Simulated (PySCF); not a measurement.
Ga(F)(OH)2 (FGaH2O2), SMILES [OH][Ga]([F])[OH]. Atoms are numbered in the order given.

```xyz
6

Ga    -0.0019    -0.0126     0.0000
F     -1.6555     0.5597     0.0000
O      0.2677    -1.7629     0.0000
H      1.2061    -1.9958     0.0000
O      1.3243     1.1707     0.0000
H      1.0150     2.0868     0.0000
```
Charge 0, spin multiplicity 1.

Geometry optimised at B3LYP-D3(BJ)/def2-SVP. Other conformers were not sampled.

These are B3LYP/def2-TZVPD (PySCF) values and carry that method's errors.

Mulliken values depend strongly on the basis, most of all with diffuse functions as here. ESP charges are fitted to the potential on shells at 1.4 to 2.0 van der Waals radii. Atomic charges (e):

```
atom    IAO  ESP fit  Mulliken  meta-Löwdin
----  -----  -------  --------  -----------
Ga1    1.31     1.13      0.68         1.24
F2    -0.53    -0.44     -0.34        -0.51
O3    -0.75    -0.70     -0.45        -0.70
H4     0.37     0.39      0.29         0.35
O5    -0.76    -0.76     -0.46        -0.72
H6     0.37     0.39      0.28         0.35
```
